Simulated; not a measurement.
Q: Coulomb parameter of the 4d shell of the ruthenium ion Ru3+ in the model configuration [Kr] 4d4 5p1, as a second difference U = [E(n + 0.5) + E(n - 0.5) - 2 E(n)] / (0.5)^2 with all orbitals relaxed. "Bare": the charge of the atom changes with n. "Screened": the 5p shell takes up the change at fixed total charge, which measures U(4d,4d) + U(5p,5p) - 2 U(4d,5p). Calculated with a radial shooting solver on a logarithmic mesh with Libxc functionals: scalar-relativistic Kohn-Sham, r2SCAN, spin-unpolarised, spherical densities, finite nucleus; meta-GGA in the generalised Kohn-Sham scheme; Fermi nuclear charge, rms radius 4.4809 fm. Estimate both.

A: U(bare) = 14.106 eV, U(screened by 5p) = 2.575 eV, against the Slater integral F0(4d,4d) = 17.732 eV with frozen orbitals.

Run times: 5 timed runs behind this needed 0.15 to 0.17 s of wall time each (median 0.15 s), on one thread (processor not recorded).
